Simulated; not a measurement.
The numbers below are computed, except where a source is named.
Problem. The table gives one normalised radial function P(r) = r R(r) (large component) of Cf4+ in [Rn] 5f8 (r in bohr). Level of theory: Dirac Kohn-Sham, PBE, spin-unpolarised, spherical densities, finite nucleus; open shells fill j = l - 1/2 first; Fermi nuclear charge, rms radius 5.84 fm (estimated from 0.836 A^(1/3) + 0.57 fm) (a radial shooting solver on a logarithmic mesh with Libxc functionals).

r           P
0.001715   0.0001
0.002706   0.0003
0.004269   0.0009
0.006682   0.0025
0.01054    0.0071
0.01663    0.0198
0.02624    0.0503
0.04108    0.1075
0.06481    0.1722
0.1023     0.1388
0.16      -0.0864
0.2525    -0.2448
0.3984     0.0917
0.6286     0.3751
0.9838    -0.1261
1.552     -0.7360
2.449     -0.6540
3.833     -0.2184
6.048     -0.0180

Which n and l does it have? It may be an empty orbital.

Solution. n = 6, l = 2: the number of nodes gives n - l - 1 = 3, the rise at small r points to l (for j = l - 1/2 the large component starts outside the nucleus as r^gamma with gamma = sqrt(l^2 - (Z/c)^2) = 1.87 and the r^(l+1) term takes over further out; the orbital of l - 1 with the same j starts with the same power, but with a larger coefficient, and does not steepen), and the extent must fit the shell. The curve is that of 6d3/2; the two j differ most near the nucleus, where j = l - 1/2 has the larger amplitude, and in heavy atoms j = l - 1/2 is also the more compact. 6d3/2 (empty): eigenvalue -35.493 eV, 3 radial nodes at r = 0.139, 0.366, 0.911 bohr, <r> = 2.11 bohr, 90 % of the charge inside 3.08 bohr.

The run behind this took 0.25 s of wall time on one thread of Intel Xeon Platinum 8375C. The host was shared with other jobs.
